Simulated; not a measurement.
Q: These are the eigenvalues of the occupied orbitals of an atom or ion with whole-number occupations (eV). Method: Dirac Kohn-Sham, PBE, spin-unpolarised, spherical densities, finite nucleus; Fermi nuclear charge, rms radius of each element as measured or else 0.836 A^(1/3) + 0.57 fm; computed with a radial shooting solver on a logarithmic mesh with Libxc functionals.

1s1/2: -165153.6
2s1/2: -32709.24
2p1/2: -31778.29
2p3/2: -23807.74
3s1/2: -8646.660
3p1/2: -8201.195
3p3/2: -6298.620
3d3/2: -5600.329
3d5/2: -5253.501
4s1/2: -2411.989
4p1/2: -2198.830
4p3/2: -1669.020
4d3/2: -1335.296
4d5/2: -1244.981
4f5/2: -805.7036
4f7/2: -779.7847
5s1/2: -612.8578
5p1/2: -520.9981
5p3/2: -376.3399
5d3/2: -242.1029
5d5/2: -220.9897
6s1/2: -124.6359
6p1/2: -94.2948
6p3/2: -67.6951
5f5/2: -67.6128
5f7/2: -63.7780
6d3/2: -33.7924
7p1/2: -24.7565

Which element is it, and in what charge state? The configuration may be excited. Open shells, if any, fill j = l - 1/2 first.

A: Z = 106, seaborgium, charge +3: Sg3+ in [Rn] 5f13 6d3 7p1. The list shows which subshells hold electrons but not how many an open one holds; the 1s level, -6069.3 hartree, gives Z - s = 110.2 by -(Z - s)^2/2, which with screening and relativity narrows Z to a few neighbours, and the depths of the outer levels then fix element, charge and occupations together.

Time and hardware: the calculation behind this took 0.21 s (wall time) on one thread (processor not recorded).
